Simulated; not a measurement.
A geometry optimisation was started from the structure below. LaH3, start shape: T-shaped.

```xyz
4

La    -0.6047     0.0000     0.0000
H     -0.6047     0.0000     2.4186
H     -0.6047     0.0000    -2.4186
H      1.8140     0.0000     0.0000
```
Charge 0, spin multiplicity 1.

Task: Where does a relaxation with PBE/def2-TZVP with def2 ECPs, restricted take it?

Result: After 8 energy evaluations the energy has fallen by 148.9 kJ/mol and the intended bonds are there, in a shape that is trigonal planar. The end point (D3h): first-order saddle, 313i cm⁻¹. The lowest imaginary mode moves mainly H2, H3, H4.
Followed downhill from there, the structure relaxes by a further 11.93 kJ/mol and now the bonds are those of the previous point, in a shape that is pyramidal, angles summing to 326° (now against before: sorted bond angles differing by up to 11°). The end point (C3v): minimum.

Final distances La1–H2 2.120 Å, La1–H3 2.120 Å, La1–H4 2.120 Å; angles at La1 109, 109, 109°.

Spin–orbit coupling is left out, which matters for heavy atoms. Bonds are judged by distance (1.2 times the sum of covalent radii, 1.32 for bridging hydrogen, 1.5 where pieces are held stiffly; atoms across a flat four-ring of two O, N, S or halogen bridges, and doubly bridged s-block atoms, are not joined).
